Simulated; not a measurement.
Reactions of CH$_{3}$FMg (`[CH3][Mg][F]`).

Gas-phase electronic energies from the program, PBE0-D4/def2-TZVP geometries. CCSD(T)/CBS adds triple-zeta CCSD(T) − MP2 to the extrapolated MP2 energy (def2 sets, frozen cores). This one scheme is used for every species. For Br, Mg outer-core shells are correlated without core-valence functions, which leaves a few kJ/mol of doubt a bond. Scalar relativity is left out up to krypton. One conformer a species, not always the lowest.

Task: Order these by ΔE at CCSD(T)/CBS, lowest first. (Best estimate.)
A. `[CH3][Mg][F]` + `N=CBr` → `C/N=C\Br` + `[F][MgH]`
B. `[CH3][Mg][F]` + `O[SiH3]` → `[CH3][Mg][O][SiH3]` + H–F
C. `[CH3][Mg][F]` + CH₃OH → `C[O][Mg][F]` + CH₄
D. `[CH3][Mg][F]` + HBr → `[F][Mg][Br]` + CH₄
E. `[CH3][Mg][F]` + HCl → `[F][Mg][Cl]` + CH₄

Result: D (-218.7 kJ/mol), E (-209.6 kJ/mol), C (-130.2 kJ/mol), B (+16.3 kJ/mol), A (+36.3 kJ/mol).

Largest T1 diagnostic: 0.012, for `C[O][Mg][F]`.

Wall-clock times of runs on species here: PBE0-D4/def2-TZVP vibrational analysis (13 runs), 1.2 s to 2.2 min each. They ran on 2 to 4 threads of various AMD EPYC and Arm Neoverse processors (where recorded). Some shared hosts; development build.
